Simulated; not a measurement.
All-electron atom: Zn II in [Ar] 3d10 4s1 (the NIST ground configuration). Method: scalar-relativistic Kohn-Sham, MS2 meta-GGA, spin-polarised, spherical densities, finite nucleus; open shells are filled with parallel spins first; meta-GGA in the generalised Kohn-Sham scheme; Fermi nuclear charge, rms radius 3.9283 fm; computed with a radial shooting solver on a logarithmic mesh with Libxc functionals.

Normalised radial functions P(r) = r R(r), r in bohr:

r,4s up,4s down
0.00192,0.0195,0.0195
0.0025,0.0247,0.0248
0.003281,0.0315,0.0316
0.004307,0.0397,0.0399
0.005608,0.0493,0.0495
0.007361,0.0608,0.0611
0.009585,0.0731,0.0734
0.01258,0.0862,0.0866
0.01638,0.0977,0.0981
0.0215,0.1055,0.1060
0.02823,0.1051,0.1056
0.03675,0.0919,0.0923
0.04824,0.0598,0.0601
0.06282,0.0078,0.0079
0.08245,-0.0632,-0.0635
0.1082,-0.1363,-0.1369
0.1409,-0.1807,-0.1815
0.185,-0.1633,-0.1639
0.2409,-0.0637,-0.0638
0.3162,0.1043,0.1050
0.415,0.2600,0.2611
0.5404,0.2995,0.3002
0.7093,0.1664,0.1655
0.9236,-0.1011,-0.1037
1.212,-0.4193,-0.4224
1.579,-0.6457,-0.6457
2.072,-0.7123,-0.7080
2.72,-0.5981,-0.5957
3.541,-0.3854,-0.3876
4.648,-0.1787,-0.1829
6.053,-0.0578,-0.0620
7.945,-0.0110,-0.0130

4s up: eigenvalue -14.517 eV, 3 radial nodes at r = 0.0649, 0.269, 0.844 bohr, <r> = 2.39 bohr, 90 % of the charge inside 3.58 bohr. 4s down (empty): eigenvalue -13.017 eV, 3 radial nodes at r = 0.0649, 0.269, 0.843 bohr, <r> = 2.39 bohr, 90 % of the charge inside 3.61 bohr.

Time and hardware: the calculation behind this needed 0.09 s (wall time) on one thread (processor not recorded).
